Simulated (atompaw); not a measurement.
# Logarithmic derivatives: Co, PAW (atompaw)

cobalt (Co), PAW, made with atompaw 4.2.0.5 (LDA (PW92), scalar-relativistic). Core [Ar], reference 3d8 4s1 4p0. Waves: 4s (bound): rc 3.00 bohr; 4s channel at 0.7 Ry: rc 3.00 bohr; 4p (bound, empty): rc 3.00 bohr; 4p channel at 2.05 Ry: rc 3.00 bohr; 3d (bound): rc 1.75 bohr; 3d channel at 3.25 Ry: rc 1.75 bohr. Local part: vpsmatchnc scheme with l = 3 at 0 Ry, radius 2.95 bohr. Core correction: smooth core density matched at 2.95 bohr. Augmentation charge: sinc compensation charge, radius 2.55 bohr; PAW radius 3.00 bohr; waves and projectors: custom rrkj vanderbiltortho.

The phase is arctan(r·u′/u) with u = r·R(r), unwrapped; energies in Ry, scanned from -2 to 5 Ry. A pole is an energy at which the radial function vanishes at the test radius. The pseudo phase is shifted by a multiple of π to meet the all-electron one at the reference energy, and phase errors are pseudo minus all-electron; the curves can meet again beyond the range given. Levels narrower than the energy grid can be missing from the lists of poles.

```
channel  radius (bohr)  reference energy (Ry)  poles, all-electron  poles, pseudo  unbroken range about the reference energy with phases within 0.05 rad  phase error 1 Ry above the reference energy (rad)
      s           3.02                  -0.34                 0.65     0.65, 2.89                                                              below 2.2                                             -0.000
      p           3.02                  -0.07                 1.47           1.47                                                              below 3.4                                             -0.001
      d           3.02                  -0.33          -0.26, 2.99    -0.26, 2.99                                                              below 5.0                                             +0.011
```

Phases in the p channel:

```csv
E (Ry),all-electron,pseudo
-2.00,1.317,1.316
-1.52,1.272,1.272
-1.04,1.194,1.194
-0.56,1.021,1.021
-0.08,0.385,0.385
0.40,-1.002,-1.003
0.88,-1.407,-1.407
1.36,-1.549,-1.549
1.84,-1.635,-1.635
2.32,-1.711,-1.711
2.80,-1.809,-1.811
3.28,-1.995,-2.015
3.76,-2.623,-2.859
4.24,-3.980,-4.203
4.72,-4.397,-4.510
```

Timing: the atompaw run behind this took 7.3 s of wall time on one thread (processor not recorded).
